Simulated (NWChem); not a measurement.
Species: AlH4SF; SMILES of its parts S.[AlH2][F]

```xyz
7

Al    -0.6578    -0.9221     0.0000
H     -1.4094    -0.8805     1.4003
H     -1.4094    -0.8805    -1.4003
F      0.8751    -1.5992     0.0000
S      0.0917     1.5708     0.0000
H      1.0136     1.5036     0.9831
H      1.0136     1.5036    -0.9831
```
Atoms are numbered in this order, from 1.

Results from NWChem. Pople sets run with spherical d functions. All runs use the structure optimised with B3LYP/6-31G* (spherical d). B3LYP is NWChem's, with the RPA form of VWN correlation. Vertical excitations in the gas phase; the lowest state need not have the same character in each row.

For level B3LYP/6-31G*, full TDDFT:

```
Property                                  Result
----------------------------------------  ------
lowest excitation, singlet (eV)             6.16
lowest state with f > 0.02, singlet (eV)    6.16
orbital gap (eV)                            6.96
```

Q: What are these values for level PBE/6-31G*, full TDDFT?

A: 
| Item | Value |
|---|---|
| lowest excitation, singlet (eV) | 5.12 |
| lowest state with f > 0.02, singlet (eV) | 5.12 |
| orbital gap (eV) | 5.04 |
